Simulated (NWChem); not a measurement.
```tsv
	SMILES	formula	geometry optimised at
A	[Cl][BiH][Cl]	BiHCl2	PBE0/def2-SVP
B	[Br][InH][F]	InHBrF	PBE0/def2-SVP
C	C([SiH](C)F)=C	C3H7FSi	PBE-D3(BJ)/def2-SVP
D	C1=COB(O1)F	C2H2BFO2	PBE0/def2-SVP
```

### Question
Rank by dipole moment, lowest first, as NWChem gives it at PBE/def2-SVP; def2 core potentials past Kr. Flexible species stand in one conformer each, which need not be the lowest.

### Answer
C (1.70 D), D (2.18 D), B (2.52 D), A (3.67 D)
